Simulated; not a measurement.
Gas-phase electronic energies from the program, PBE0-D4/def2-TZVP geometries. CBS: MP2 limit from def2 TZ/QZ plus the TZ coupled-cluster correction, frozen cores. Functionals use def2-TZVPP. def2 core potentials past Kr. For Cd, Sb outer-core shells are correlated without core-valence functions, which leaves a few kJ/mol of doubt a bond. One conformer a species, not always the lowest.

`C[CH](C)[SbH2]` + `[OH][Cd][OH]` → `CC(C)[O][Cd][OH]` + stibine  (substitution at a C–Sb bond)

CCSD(T)/CBS gives +48.2 kJ/mol.

Problem. Another level gave +34.5 kJ/mol. Which?
A. MP2/def2-TZVPP
B. B97M-V/def2-TZVPP
C. revPBE-D4/def2-TZVPP
D. ωB97M-V/def2-TZVPP

Solution. D. ωB97M-V 34.5, B97M-V 23.6, revPBE-D4 39.0, MP2/def2-TZVPP 52.2 kJ/mol.

Problem. What do rigid-rotor, harmonic-oscillator terms from PBE0-D4/def2-TZVP frequencies (298.15 K, 1 bar) make of the CCSD(T)/CBS value? (Estimate.)

Solution. Computed: ΔZPE = -7.6 kJ/mol, ΔH = +40.9 kJ/mol, ΔS = -3 J/(mol·K), ΔG = +41.9 kJ/mol. Modes under 50 cm⁻¹ make the entropy rough.

Largest T1 diagnostic among the species: 0.017.

At CCSD(T), def2-SVP lies −44.5 kJ/mol from the extrapolated value and def2-TZVPP −10.1 kJ/mol. Leaving LDA and LC-ωPBE aside and taking each functional with its dispersion term where it has one, the values, not all of them listed here, spread over 16.3 kJ/mol, from B97M-V to PBE-QIDH. LDA lies −10.1 kJ/mol from PBE without D4.

CCSD(T)/CBS has its own doubt, a few kJ/mol and more with outer-core shells, so smaller differences from it don't rank the levels.

Wall times of runs on species here (4 to 14 atoms): revPBE-D4/def2-TZVPP single point (4 runs), 0.35 to 2.8 s each on 2 to 4 threads, plus one NVIDIA H100 GPU for one of the runs; PBE0-D4/def2-TZVP vibrational analysis (4 runs), 3.5 s to 2.1 min each on 2 to 4 threads, plus one NVIDIA H100 GPU for one of the runs. They ran on AMD EPYC 7R13 or AMD EPYC 9R45 (where recorded). Some hosts and some GPUs were shared, so the times are rough. The program was a development build.
